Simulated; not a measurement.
Consider the isomerisation: `O=C[SiH2][SiH2]F` → `FC1O[SiH2][SiH2]1`.

Calculated with an electronic-structure code (gas phase, PBE0-D4/def2-TZVP geometries, no zero-point term in ΔE). CBS: MP2 limit from def2 TZ/QZ plus the TZ coupled-cluster correction, frozen cores. DFT in def2-TZVPP. B3LYP here is the variant with VWN-RPA as its local correlation; programs differ in this. Each species was taken in one conformer, which may not be the lowest.

```json
{"level": "PBE-D4", "ΔE (kJ/mol)": "72.3", "difference from CCSD(T)/CBS": "-13.3"}
{"level": "r2SCAN-D4", "ΔE (kJ/mol)": "74.4", "difference from CCSD(T)/CBS": "-11.2"}
{"level": "PBE0-D4", "ΔE (kJ/mol)": "68.0", "difference from CCSD(T)/CBS": "-17.6"}
{"level": "B3LYP-D4", "ΔE (kJ/mol)": "90.0", "difference from CCSD(T)/CBS": "4.4"}
{"level": "ωB97X-V", "ΔE (kJ/mol)": "74.0", "difference from CCSD(T)/CBS": "-11.6"}
{"level": "ωB97M-V", "ΔE (kJ/mol)": "75.5", "difference from CCSD(T)/CBS": "-10.1"}
{"level": "B2PLYP", "ΔE (kJ/mol)": "91.0", "difference from CCSD(T)/CBS": "5.4"}
{"level": "PBE", "ΔE (kJ/mol)": "73.9", "difference from CCSD(T)/CBS": "-11.7"}
{"level": "r2SCAN", "ΔE (kJ/mol)": "74.6", "difference from CCSD(T)/CBS": "-11.0"}
{"level": "PBE0", "ΔE (kJ/mol)": "69.1", "difference from CCSD(T)/CBS": "-16.5"}
{"level": "B3LYP", "ΔE (kJ/mol)": "92.7", "difference from CCSD(T)/CBS": "7.1"}
{"level": "HF/def2-TZVPP", "ΔE (kJ/mol)": "109.1", "difference from CCSD(T)/CBS": "23.5"}
{"level": "MP2/def2-TZVPP", "ΔE (kJ/mol)": "84.3", "difference from CCSD(T)/CBS": "-1.3"}
{"level": "SCS-MP2/def2-TZVPP", "ΔE (kJ/mol)": "92.6", "difference from CCSD(T)/CBS": "7.0"}
{"level": "CCSD/def2-TZVPP", "ΔE (kJ/mol)": "88.6", "difference from CCSD(T)/CBS": "3.0"}
{"level": "CCSD(T)/def2-TZVPP", "ΔE (kJ/mol)": "86.5", "difference from CCSD(T)/CBS": "0.9"}
{"level": "HF/def2-QZVPP", "ΔE (kJ/mol)": "110.7", "difference from CCSD(T)/CBS": "25.1"}
{"level": "MP2/def2-QZVPP", "ΔE (kJ/mol)": "84.3", "difference from CCSD(T)/CBS": "-1.3"}
{"level": "SCS-MP2/def2-QZVPP", "ΔE (kJ/mol)": "93.0", "difference from CCSD(T)/CBS": "7.4"}
{"level": "HF/CBS(def2)", "ΔE (kJ/mol)": "110.9", "difference from CCSD(T)/CBS": "25.3"}
{"level": "MP2/CBS(def2)", "ΔE (kJ/mol)": "83.4", "difference from CCSD(T)/CBS": "-2.2"}
{"level": "CCSD/CBS(def2)", "ΔE (kJ/mol)": "87.7", "difference from CCSD(T)/CBS": "2.1"}
{"level": "CCSD(T)/CBS", "ΔE (kJ/mol)": "85.6", "difference from CCSD(T)/CBS": "0"}
```

Largest T1 diagnostic among the species: 0.015.

In def2-TZVPP, CCSD(T) changes the Hartree–Fock value by −22.6 kJ/mol (the triples alone add −2.1 kJ/mol) and MP2 changes it by −24.8 kJ/mol. From PBE to PBE0 (25 % exact exchange), in def2-TZVPP and without D4, ΔE moves by −4.7 kJ/mol.

CCSD(T)/CBS has its own doubt, a few kJ/mol and more with outer-core shells, so smaller differences from it don't rank the levels.

Wall times of runs on species here (10 atoms): PBE-D4/def2-TZVPP single point (2 runs), 2.3 to 2.4 s each; B3LYP-D4/def2-TZVPP single point (2 runs), 4.2 to 4.5 s each; r2SCAN-D4/def2-TZVPP single point (2 runs), 4.4 to 4.6 s each; wB97M-V/def2-TZVPP single point (2 runs), 11 s each; MP2/def2-QZVPP single point (2 runs), 18 to 22 s each; CCSD(T)/def2-TZVPP single point (2 runs), 2.1 to 2.3 min each. They ran on 4 threads of Arm Neoverse V1 or Arm Neoverse V2. The hosts were shared with other jobs. The program was a development build.
